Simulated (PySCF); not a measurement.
Compound: C₅H₉NOSi.
Bonds: C1–N2, N2–C3 (aromatic), C3–C4 (aromatic), C4–C5 (aromatic), C5–C6 (aromatic), C6–O7, O7–Si8, N2–C6 (aromatic). Hydrogens: H9, H10, H11 on C1; H12 on C3; H13 on C4; H14 on C5; H15, H16, H17 on Si8.

Torsions of this conformer, `[CH3:1][n:2]1[cH:3][cH:4][cH:5][c:6]1[O:7][SiH3:8]`: C5–C6–O7–Si8 -1°.

The closed-shell ground state was solved at several levels (PySCF, density fitting, gas phase, non-relativistic). Geometry: GFN2-xTB, one conformer, isolated molecule.

| level | basis functions | total energy (Eh) | HOMO (eV) | LUMO (eV) | gap (eV) | dipole (D) |
| --- | --- | --- | --- | --- | --- | --- |
| PBE0/def2-SVPD | 239 | -614.6135 | -5.60 | 0.09 | 5.69 | 1.48 |
| PBE0/pcSseg-1 | 188 | -614.8721 | -5.56 | 0.22 | 5.78 | 1.54 |

Task: Estimate the row for wB97X-D/def2-SVPD, a basis of 239 functions; the other rows only guide the guess.

Result: Total energy -614.9944 Eh, HOMO -7.39 eV, LUMO 1.82 eV, gap 9.21 eV, dipole 1.49 D.

Task: Over all these levels, which gives the widest orbital gap and which the narrowest?

Result: wB97X-D/def2-SVPD (range-separated hybrid) has the widest, 9.21 eV, and PBE0/def2-SVPD (global hybrid, 25 % exact exchange) the narrowest, 5.69 eV. The two share the basis. From the narrowest to the widest the HOMO moves by -1.79 eV and the LUMO by +1.73 eV.

Task: How far do the dipole and the HOMO energy spread over the levels?

Result: The dipole runs from 1.48 to 1.54 D (mean 1.50 D) and the HOMO from -7.39 to -5.56 eV.

Note: wB97X-D ran without an empirical dispersion term, which enters the total energy and its gradient alone.

Wall times with 17 atoms in the input: PBE0/pcSseg-1 NMR shielding, 57 s on one thread of Arm Neoverse N1; TDDFT wB97X-D/def2-SVPD, 59 s on one thread of Arm Neoverse V2; TDDFT PBE0/def2-SVPD, 81 s on one thread of Arm Neoverse N1. This isn't a like-for-like benchmark. The hosts were shared, so the times are rough.
